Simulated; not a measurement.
Values are calculated unless marked as measured or tabulated.
Species: Rf9+. Configuration: [Rn] 5f9. Level of theory: non-relativistic Kohn-Sham, LB94 model potential, spin-polarised, spherical densities, point nucleus; open shells are filled with parallel spins first (spin-orbit coupling, left out, can overturn this in heavy ions); relativity is left out, which matters for an element this heavy (a radial shooting solver on a logarithmic mesh with Libxc functionals). Some entries of the table are withheld. Estimate them.

| orbital | occ. | eigenvalue (eV) | <r> (bohr) |
|---|---|---|---|
| 1s down | 1 | -130015.7 | 0.01452 |
| 1s up | 1 | -130015.7 | 0.01452 |
| 2s down | 1 | -23272.56 | 0.06047 |
| 2s up | 1 | -23272.49 | 0.06047 |
| 2p down | 3 | -22623.69 | 0.05090 |
| 2p up | 3 | -22623.64 | 0.05090 |
| 3s up | 1 | -6237.674 | 0.1491 |
| 3s down | 1 | -6236.913 | 0.1491 |
| 3p up | 3 | -5908.969 | 0.1409 |
| 3p down | 3 | -5908.328 | 0.1409 |
| 3d up | 5 | -5292.113 | 0.1215 |
| 3d down | 5 | -5291.765 | 0.1215 |
| 4s up | 1 | -1803.446 | 0.3114 |
| 4s down | 1 | -1803.259 | 0.3115 |
| 4p up | 3 | -1644.316 | 0.3088 |
| 4p down | 3 | -1644.072 | 0.3089 |
| 4d up | 5 | -1345.377 | 0.3009 |
| 4d down | 5 | -1344.968 | 0.3010 |
| 4f up | 7 | -926.3266 | 0.2803 |
| 4f down | 7 | -925.5804 | 0.2805 |
| 5s up | 1 | -527.4942 | 0.6180 |
| 5s down | 1 | -525.5127 | 0.6168 |
| 5p up | 3 | -460.5954 | 0.6355 |
| 5p down | 3 | -458.4877 | 0.6342 |
| 5d up | 5 | -340.1457 | (1) |
| 5d down | 5 | -337.7899 | (2) |
| 5f up | 7 | -189.9655 | 0.7939 |
| 5f down | 2 | -187.2651 | 0.7918 |
| 6s up | 1 | -187.0265 | (3) |
| 6s down | 1 | -184.4284 | (4) |
| 6p up | 3 | -163.5863 | 1.324 |
| 6p down | 3 | -161.2653 | 1.334 |

Answer. 
(1) 5d up <r> (bohr): 0.6783
(2) 5d down <r> (bohr): 0.6766
(3) 6s up <r> (bohr): 1.243
(4) 6s down <r> (bohr): 1.250

Timing: the calculation behind this needed 0.34 s of wall time on one thread (processor not recorded).
